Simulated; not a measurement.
System: HgI, charge 1, singlet. HgI+ (SMILES [I][Hg+]).
B3LYP-D3(BJ)/def2-TZVP minimum from the program:
```
Hg
I 1 2.5983
```
Charge +1, spin multiplicity 1.

Total energies in def2-SVP, 18 correlated electrons, 13 frozen orbitals. UHF or UKS for unpaired electrons; spin-orbit terms are left out. Cores are frozen in correlated methods (noble-gas shells, and filled d and f shells in the p block). Past Kr the def2 sets carry scalar-relativistic core potentials. Spin-orbit terms, left out, reach several kcal/mol for Br and I, and more for heavier atoms. The T1 diagnostic of HgI+ ([I][Hg+], singlet) reaches 0.027 in the sets run. The spin of HgI+ ([I][Hg+], singlet) was assumed, and the state is the lowest solution found for it.

| method | program | energy (Eh) | minus CCSDT(Q) (mEh) |
|---|---|---|---|
| HF | unnamed code | -448.90326 | 371.36 |
| MP2 | unnamed code | -449.26839 | 6.23 |
| CCSD | unnamed code | -449.26586 | 8.76 |
| CCSD(T) | unnamed code | -449.27366 | 0.95 |
| CCSDT(Q) | unnamed code | -449.27462 | 0.00 |

Rough core times of the program's runs on a shared machine: CCSD(T) under 20 s, CCSDT(Q) 70 s.
